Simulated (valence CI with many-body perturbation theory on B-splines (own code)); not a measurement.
**Level structure of Lr72+**

Calculated by valence CI with perturbative core correlation (CI+MBPT): three valence electrons over a frozen Dirac-Fock core [Ar] 3d10, a basis of 11 s, 11 p, 10 d, 8 f, 5 g, 2 h functions for each j, with the one-electron correlation potential Σ1, the two-electron term Σ2, the three-electron term Σ3, Breit, model QED; selected CI, second order for the rest, scaled by the run's own slope (own B-spline code, finite nucleus).

The last digits are not significant, and no measured levels were compared; by estimate large intervals hold to a few tenths of a per cent, small ones and those within an open d or f shell to about a per cent.

Levels 1 to 45 of 189, with energies above the lowest level, (4s^2 4p1/2) J=1/2. "Leading %" is the weight of the configuration and term that name the level; weights of strongly mixed levels are sums over their largest components and can fall short, so below about 35 % the name and the second component can differ from the true leading terms, or belong to a minority configuration. In the jj column 3d3/2^4 stands for four electrons in 3d with j = 3/2. Lifetimes count E1, E2, E3, M1 and M2 decay at the calculated energies, and are blank where another channel may lead or the interval is too uncertain; long ones can be off by a factor of two.

```csv
No.,Configuration,Term,J,E (eV),Leading %,Second component,Lifetime,g,Leading jj
1,4s2 4p,2P°,1/2,0.0,100,,,0.648,4s^2 4p1/2 (100 %)
2,4s 4p2,4P,1/2,182.9,48,32 % 4s 4p2 2S,9.93 ps,2.041,4s 4p1/2^2 (100 %)
3,4s2 4p,2P°,3/2,591.7,100,,372 ps,1.322,4s^2 4p3/2 (100 %)
4,4s 4p2,4P,3/2,751.1,88,10 % 4s 4p2 2D,7.20 ps,1.618,4s 4p1/2 4p3/2 (100 %)
5,4s 4p2,2D,5/2,765.5,64,35 % 4s 4p2 4P,23.1 ps,1.327,4s 4p1/2 4p3/2 (99 %)
6,4s 4p2,2D,3/2,783.5,55,37 % 4s 4p2 2P,127 fs,1.012,4s 4p1/2 4p3/2 (95 %)
7,4s 4p2,2P,1/2,786.4,68,32 % 4s 4p2 4P,72.4 fs,1.298,4s 4p1/2 4p3/2 (100 %)
8,4s2 4d,2D,3/2,863.6,95,,54.7 fs,0.799,4s^2 4d3/2 (95 %)
9,4p3,2P°,3/2,965.3,46,26 % 4p3 2D°,181 fs,1.308,4p1/2^2 4p3/2 (94 %)
10,4s2 4d,2D,5/2,974.9,99,,669 fs,1.191,4s^2 4d5/2 (99 %)
11,4s 4p 4d,4F°,3/2,1009.1,76,18 % 4s 4p 4d 2D°,1.71 ps,0.513,4s 4p1/2 4d3/2 (98 %)
12,4s 4p 4d,4F°,5/2,1023.0,39,35 % 4s 4p 4d 2F°,8.98 ps,1.011,4s 4p1/2 4d3/2 (99 %)
13,4s 4p 4d,4D°,1/2,1043.8,53,41 % 4s 4p 4d 2P°,59.3 fs,0.421,4s 4p1/2 4d3/2 (100 %)
14,4s 4p 4d,2P°,3/2,1048.2,32,28 % 4s 4p 4d 4D°,48.5 fs,1.239,4s 4p1/2 4d3/2 (96 %)
15,4s 4p 4d,4P°,5/2,1136.1,39,31 % 4s 4p 4d 4D°,693 fs,1.355,4s 4p1/2 4d5/2 (100 %)
16,4s 4p 4d,2F°,7/2,1147.5,40,37 % 4s 4p 4d 4F°,806 fs,1.230,4s 4p1/2 4d5/2 (99 %)
17,4s 4p 4d,2F°,5/2,1156.7,51,23 % 4s 4p 4d 2D°,730 fs,1.032,4s 4p1/2 4d5/2 (99 %)
18,4s 4p 4d,2P°,3/2,1159.1,39,32 % 4s 4p 4d 2D°,459 fs,1.117,4s 4p1/2 4d5/2 (97 %)
19,4p2 4d,2D,3/2,1218.2,43,32 % 4p2 4d 4F,2.88 ps,0.782,4p1/2^2 4d3/2 (99 %)
20,4s2 4f,2F°,5/2,1248.6,99,,1.06 ps,0.847,4s^2 4f5/2 (99 %)
21,4s2 4f,2F°,7/2,1285.4,98,,1.69 ps,1.134,4s^2 4f7/2 (98 %)
22,4p2 4d,2D,5/2,1343.0,35,18 % 4p2 4d 4D,702 fs,1.189,4p1/2^2 4d5/2 (96 %)
23,4s 4p2,4P,5/2,1350.2,63,35 % 4s 4p2 2D,292 fs,1.441,4s 4p3/2^2 (98 %)
24,4s 4p2,2S,1/2,1377.3,67,20 % 4s 4p2 4P,101 fs,1.957,4s 4p3/2^2 (100 %)
25,4s 4p2,2P,3/2,1381.7,58,31 % 4s 4p2 2D,49.6 fs,1.186,4s 4p3/2^2 (98 %)
26,4s 4p 4f,4G,5/2,1408.1,67,12 % 4s 4p 4f 4F,889 fs,0.698,4s 4p1/2 4f5/2 (99 %)
27,4s 4p 4f,4G,7/2,1419.9,38,28 % 4s 4p 4f 2G,985 fs,0.991,4s 4p1/2 4f5/2 (98 %)
28,4s 4p 4f,2D,5/2,1427.5,30,24 % 4s 4p 4f 2F,936 fs,1.062,4s 4p1/2 4f5/2 (98 %)
29,4s 4p 4f,4F,3/2,1428.4,47,40 % 4s 4p 4f 2D,678 fs,0.652,4s 4p1/2 4f5/2 (98 %)
30,4s 4p 4f,4D,7/2,1447.6,38,27 % 4s 4p 4f 4F,1.83 ps,1.220,4s 4p1/2 4f7/2 (99 %)
31,4s 4p 4f,2G,9/2,1459.6,41,32 % 4s 4p 4f 4G,1.99 ps,1.178,4s 4p1/2 4f7/2 (100 %)
32,4s 4p 4f,2G,7/2,1463.5,44,27 % 4s 4p 4f 2F,1.68 ps,1.051,4s 4p1/2 4f7/2 (99 %)
33,4s 4p 4f,2D,5/2,1466.0,42,30 % 4s 4p 4f 2F,1.32 ps,1.065,4s 4p1/2 4f7/2 (96 %)
34,4p3,4S°,3/2,1549.8,54,44 % 4p3 2D°,54.6 fs,1.446,4p1/2 4p3/2^2 (98 %)
35,4p3,2D°,5/2,1551.5,91,,80.4 fs,1.180,4p1/2 4p3/2^2 (91 %)
36,4p3,2P°,1/2,1564.9,94,5 % 4s 4p 4d 2P°,67.7 fs,0.655,4p1/2 4p3/2^2 (94 %)
37,4p2 4f,2F°,5/2,1614.2,22,20 % 4p2 4f 4G°,178 fs,0.969,4p1/2^2 4f5/2 (67 %)
38,4s 4p 4d,4D°,3/2,1614.6,45,34 % 4s 4p 4d 4P°,72.8 fs,1.271,4s 4p3/2 4d3/2 (100 %)
39,4s 4p 4d,4P°,1/2,1614.9,83,15 % 4s 4p 4d 4D°,81.9 fs,2.207,4s 4p3/2 4d3/2 (99 %)
40,4s 4p 4d,4D°,5/2,1616.4,29,16 % 4s 4p 4d 4F°,84.2 fs,1.098,4s 4p3/2 4d3/2 (63 %)
41,4s 4p 4d,2F°,7/2,1621.9,44,43 % 4s 4p 4d 4F°,81.0 fs,1.210,4s 4p3/2 4d3/2 (98 %)
42,4s 4p 4d,2D°,3/2,1641.3,59,18 % 4s 4p 4d 4P°,38.6 fs,0.980,4s 4p3/2 4d3/2 (96 %)
43,4s 4p 4d,2F°,5/2,1648.1,64,16 % 4s 4p 4d 2D°,33.9 fs,0.954,4s 4p3/2 4d3/2 (97 %)
44,4s 4p 4d,2P°,1/2,1650.3,69,23 % 4s 4p 4d 4D°,33.4 fs,0.582,4s 4p3/2 4d3/2 (95 %)
45,4p2 4f,2F°,7/2,1654.3,37,17 % 4p2 4f 4F°,1.33 ps,1.133,4p1/2^2 4f7/2 (99 %)
```

Where two levels of one J and parity lie close, their mixing, g and order are uncertain.

The ionisation energy to 4s2 1S_0 of the next ion comes out as 6027.5 eV (NIST: 6030 ± 70 eV (theoretical)). All 189 levels together are meant to be complete up to 2479.1 eV.

The run behind this needed 72 s of wall time on one thread of Intel Xeon 6975P-C (Granite Rapids). The host was shared, so the time is rough.
